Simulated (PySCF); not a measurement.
# NQR parameters of SMILES C=N/C=C\Br, C$_{3}$H$_{4}$BrN

Mapped SMILES: `[CH2:1]=[N:2]/[CH:3]=[CH:4]\[Br:5]`. Hydrogens are named by the atom that carries them. Ha(C1) is cis to C3; Hb(C1) is trans to C3.

[PySCF 2.14.0: field gradients with picture change; PBE0/pcJ-1 (dyall-v2z on Br), two-component X2C with spin–orbit coupling (screened-nuclear two-electron part), no solvent, finite nuclei, PBE0-D3(BJ)/def2-SVP geometry]

Quadrupole moments (barn): 79Br 0.313, 14N 0.02044. With this set bromine couplings come out about 5 to 10 % above microwave values.

(1) Give Vzz, the asymmetry η and eQq/h.

(2) Where would the pure NQR of 79Br at Br5 lie?

(3) What do the heavy atoms' gradients become without picture change, and without relativity?

Answers

(1) 
| nucleus | atoms | Vzz (au) | η | eQq/h (MHz) |
| --- | --- | --- | --- | --- |
| 79Br | Br5 | 8.185 | 0.17 | 601.9 |
| 14N | N2 | -1.143 | 0.41 | -5.49 |

(2) I = 3/2: ν = ½|eQq/h|(1 + η²/3)^½ = 302 MHz, an estimate for the free molecule; solids mostly lie some per cent lower.

(3) 
| atoms | with picture change | without | non-relativistic |
| --- | --- | --- | --- |
| Br5 | 8.185 | 8.461 | 7.668 |

Vzz in au. Without picture change the untransformed operator acts on decoupled orbitals, whose amplitude near the nucleus is too large.

Cost: of two timed runs behind this (PBE0/pcJ-1 Br:dyall-v2z NMR shielding; inputs of 9 atoms), the shorter needed 29 s of wall time and the longer 1.7 min, on one thread of Arm Neoverse V1. The hosts were shared with other jobs.
